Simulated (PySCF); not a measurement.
Someone meant to run CAMB3LYP/def2-SVP run with PySCF on H₂Se, charge -1, doublet, at the geometry of the source list (a state made from the parent by changing its charge; the spin is typed, not shown lowest) (in this run its highest filled SCF level lies above zero, so its values depend strongly on the basis, on diffuse functions most of all).

The PySCF input:
```python
from pyscf import gto, scf, dft

mol = gto.M(
    atom='''
Se   -0.002600    0.669000    0.000000
H    -1.031300   -0.337800    0.000000
H     1.033900   -0.331200   -0.000000
''',
    basis='def2-svp',
    charge=-1,
    spin=1,
    verbose=4,
)

mf = dft.UKS(mol)
mf.xc = 'camb3lyp'
mf.disp = 'd3-bj'
mf.kernel()
```

What the program printed (banner, timings and long lists left out):

```
number of shells = 18
number of NR pGTOs = 88
number of NR cGTOs = 42
basis = def2-svp
ecp = {}

******** <class 'pyscf.dft.uks.UKS'> ********
method = UKS
initial guess = minao
damping factor = 0
level_shift factor = 0
DIIS = <class 'pyscf.scf.diis.CDIIS'>
diis_start_cycle = 1
diis_space = 8
diis_damp = 0
SCF conv_tol = 1e-09
SCF conv_tol_grad = None
SCF max_cycles = 50
direct_scf = True
direct_scf_tol = 1e-13
number electrons alpha = 19  beta = 18
XC library pyscf.dft.libxc version 7.1.2
    S. Lehtola, C. Steigemann, M. J. T. Oliveira, and M. A. L. Marques,  SoftwareX 7, 1–5 (2018)
XC functionals = camb3lyp
    T. Yanai, D. P. Tew, and N. C. Handy,  Chem. Phys. Lett. 393, 51 (2004)
radial grids:
    Treutler-Ahlrichs [JCP 102, 346 (1995); DOI:10.1063/1.469408] (M4) radial grids

becke partition: Becke, JCP 88, 2547 (1988); DOI:10.1063/1.454033
pruning grids: <function nwchem_prune>
grids dens level: 3
symmetrized grids: False
atomic radii adjust function: <function treutler_atomic_radii_adjust>
small_rho_cutoff = 0
Set gradient conv threshold to 3.16228e-05
tot grids = 40040
Traceback (most recent call last):
  File "input.py", line 18, in <module>
  File "<string>", line 2, in kernel
  File "site-packages/pyscf/scf/hf.py", line 2099, in scf
  File "site-packages/pyscf/scf/hf.py", line 133, in kernel
  File "site-packages/pyscf/scf/hf.py", line 311, in energy_tot
  File "site-packages/pyscf/scf/dispersion.py", line 256, in check_disp
ValueError: Unknown dispersion version d3-bj.
```

**Question.** Diagnose this run.

**Answer.** The dispersion key is misspelt. The program stops before any SCF cycle: `ValueError: Unknown dispersion version d3-bj.`. Mend: drop it, as the mended run does, or spell it d3bj.
```diff
 mf.xc = 'camb3lyp'
-mf.disp = 'd3-bj'
 mf.kernel()
```
The mended run converges to -2402.46364 Eh.
